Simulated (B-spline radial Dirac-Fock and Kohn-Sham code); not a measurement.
**Conversion-electron coefficients: Mt, 683 keV**

Z = 109 (meitnerium), transition energy 683 keV. The computed values come from an atomic code on a B-spline grid: a Dirac-Hartree-Slater potential of the neutral atom with a Latter tail (no hole, which puts coefficients of high multipoles low close above an edge), finite nucleus with surface currents. Subshells that would emit electrons below 1 keV are left out.

```csv
subshell,electron energy (keV),E3,M2,M3,M4,M5
K,504.59,0.0814,0.675,1.00,1.51,2.29
L1,647.13,0.0345,0.185,0.377,0.785,1.67
L2,648.04,0.0719,0.0422,0.111,0.285,0.718
L3,657.42,0.00542,0.00437,0.0431,0.219,0.889
M1,673.43,0.00970,0.0479,0.103,0.227,0.510
M2,673.89,0.0211,0.0122,0.0330,0.0879,0.229
M3,676.15,0.00171,0.00139,0.0142,0.0752,0.317
M4,676.87,3.92e-05,3.01e-05,0.000322,0.00209,0.0107
M5,677.27,2.08e-05,2.04e-06,3.04e-05,0.000622,0.00573
total,,0.239,0.992,1.75,3.35,7.08
```

**Question.** For a pure M5 transition, what fraction of decays emits a photon?

**Answer.** 1/(1 + α) = 0.124 with the total α = 7.08; the total includes the outer subshells that are not listed.
